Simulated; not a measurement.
Computed with an electronic-structure code on PBE0-D4/def2-TZVP structures; ΔE is electronic, products minus reactants. CBS: MP2 limit from def2 TZ/QZ plus the TZ coupled-cluster correction, frozen cores. This one scheme is used for every species. Functionals use def2-TZVPP. B3LYP here is the variant with VWN-RPA as its local correlation; programs differ in this. Triplets are unrestricted, without spin–orbit coupling. Scalar relativity is left out up to krypton.

Reaction (formal loss of a carbene): `[CH3][Al]1[CH2][Zn]1` → `[CH2]1[AlH][Zn]1` + `[CH2]` (triplet)

Is it downhill or uphill in electronic energy at CCSD(T)/CBS, and by how much? (Estimate.)

Computed: Uphill: ΔE = +483.2 kJ/mol.

What do these levels give: r2SCAN, B3LYP, MP2/def2-SVP, CCSD(T)/def2-TZVPP, HF/def2-QZVPP, MP2/def2-QZVPP? (Estimate.)

The program gave: r2SCAN 463.3, B3LYP 467.8, MP2/def2-SVP 467.3, CCSD(T)/def2-TZVPP 470.9, HF/def2-QZVPP 330.4, MP2/def2-QZVPP 495.6 kJ/mol.

Largest T1 diagnostic among the species: 0.020, so the coupled-cluster value is less sure than usual.

In def2-TZVPP, CCSD(T) changes the Hartree–Fock value by +140.8 kJ/mol (the triples alone add +11.9 kJ/mol) and MP2 changes it by +158.3 kJ/mol. From PBE to PBE0 (25 % exact exchange), in def2-TZVPP and without D4, ΔE moves by −8.7 kJ/mol.

Wall times of runs on species here (3 to 9 atoms): CCSD(T)/def2-SVP single point, 0.46 s on 2 threads; PBE0-D4/def2-TZVP vibrational analysis (3 runs), 1.9 s to 1.8 min each on 2 to 4 threads. They ran on AMD EPYC 7R13 or Arm Neoverse V1. The hosts were shared, so the times are rough. The program was a development build.
